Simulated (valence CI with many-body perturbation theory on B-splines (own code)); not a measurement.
## Rf⁷¹⁺: fill in the table

Level of theory: relativistic CI+MBPT: five valence electrons over a frozen Dirac-Fock core [Ar] 3d10, a basis of 11 s, 11 p, 10 d, 8 f, 5 g, 2 h functions for each j, with the one-electron correlation potential Σ1 (screened to all orders), the two-electron term Σ2, the three-electron term Σ3, Breit, model QED; selected single and double excitations, second order for the rest, scaled by the run's own slope (own B-spline code, finite nucleus).

No measured spectrum was set against this ion. As an estimate, large intervals hold to a few tenths of a per cent, small ones and those within an open d or f shell to about a per cent. Among the levels kept, up to 2200 cm⁻¹ of a level comes from second order outside the variational space, and about a tenth of that is noise between levels of different J, which matters for small intervals.

| Level | E (Ry) |
| --- | --- |
| (4s^2 4p1/2^2 4p3/2) J=3/2 | 0.000 |
| (4s^2 4p1/2^2 4d3/2) J=3/2 | 19.594 |
| (4s^2 4p1/2^2 4d5/2) J=5/2 | 29.163 |
| (4s^2 4p1/2 4p3/2^2) J=3/2 | ? |
| (4s^2 4p1/2 4p3/2^2) J=5/2 | 44.984 |
| (4s^2 4p1/2 4p3/2^2) J=1/2 | 45.834 |
| (4s^2 4p1/2^2 4f5/2) J=5/2 | 50.298 |
| (4s^2 4p1/2^2 4f7/2) J=7/2 | ? |
| (4s 4p1/2^2 4p3/2^2) J=5/2 | 58.231 |
| (4s 4p1/2^2 4p3/2^2) J=1/2 | 60.062 |
| (4s 4p1/2^2 4p3/2^2) J=3/2 | ? |
| (4s^2 4p1/2 4p3/2 4d3/2) J=5/2 [a] | 63.836 |
| (4s^2 4p1/2 4p3/2 4d3/2) J=3/2 [a] | 63.958 |
| (4s^2 4p1/2 4p3/2 4d3/2) J=1/2 [a] | 63.960 |
| (4s^2 4p1/2 4p3/2 4d3/2) J=7/2 | ? |
| (4s^2 4p1/2 4p3/2 4d3/2) J=5/2 [b] | ? |
| (4s^2 4p1/2 4p3/2 4d3/2) J=3/2 [b] | 66.579 |
| (4s^2 4p1/2 4p3/2 4d3/2) J=1/2 [b] | 66.658 |
| (4s^2 4p1/2 4p3/2 4d5/2) J=7/2 [a] | ? |
| (4s^2 4p1/2 4p3/2 4d5/2) J=9/2 | 73.173 |

Levels are named by their leading jj configuration (3d3/2^4 stands for four electrons in 3d with j = 3/2), which in mixed levels can hold well under half, so a name can repeat and another be missing. Letters in brackets count levels of one name in rising energy.

**Question.** The levels stand in rising order. What does the calculation give for the missing energies?

**Answer.** (4s^2 4p1/2 4p3/2^2) J=3/2 44.401; (4s^2 4p1/2^2 4f7/2) J=7/2 53.292; (4s 4p1/2^2 4p3/2^2) J=3/2 60.187; (4s^2 4p1/2 4p3/2 4d3/2) J=7/2 64.494; (4s^2 4p1/2 4p3/2 4d3/2) J=5/2 [b] 66.276; (4s^2 4p1/2 4p3/2 4d5/2) J=7/2 [a] 72.469.

The calculation behind this took 5.4 min of wall time on one thread of Arm Neoverse V1. The host was shared with other jobs.
